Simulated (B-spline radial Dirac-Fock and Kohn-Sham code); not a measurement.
## Magnetic form factor of the 5f shell of Np

System: atomic neptunium, configuration [Rn] 5f3 6d2 7s2 (an excited configuration).

These are calculated numbers from a radial B-spline solver; the model is Dirac-Fock orbitals of the configuration average with a finite nucleus. ⟨j_K⟩ is the integral of the 5f radial density with the spherical Bessel function j_K(4πsr), s = sin θ/λ.

```csv
s (Å⁻¹),⟨j0⟩,⟨j2⟩,⟨j4⟩,⟨j6⟩
0,1.0000,0.0000,0.0000,0.0000
0.05,0.9630,0.0147,0.0001,0.0000
0.1,0.8615,0.0533,0.0015,0.0000
0.15,0.7189,0.1032,0.0064,0.0003
0.2,0.5618,0.1510,0.0161,0.0014
0.25,0.4116,0.1876,0.0302,0.0037
0.3,0.2814,0.2088,0.0468,0.0078
0.35,0.1770,0.2148,0.0639,0.0135
0.4,0.0987,0.2080,0.0795,0.0205
0.45,0.0437,0.1920,0.0921,0.0283
0.5,0.0081,0.1702,0.1012,0.0363
0.6,-0.0223,0.1206,0.1079,0.0509
0.7,-0.0218,0.0749,0.1020,0.0612
0.8,-0.0095,0.0399,0.0883,0.0662
0.9,0.0041,0.0166,0.0710,0.0662
1,0.0146,0.0031,0.0536,0.0623
1.1,0.0209,-0.0031,0.0379,0.0558
1.2,0.0234,-0.0045,0.0250,0.0479
1.4,0.0208,-0.0005,0.0080,0.0316
1.6,0.0141,0.0052,0.0004,0.0181
```

Radial moments of the shell: ⟨r²⟩ = 2.055, ⟨r⁴⟩ = 8.637, ⟨r⁶⟩ = 71.57 in powers of bohr.
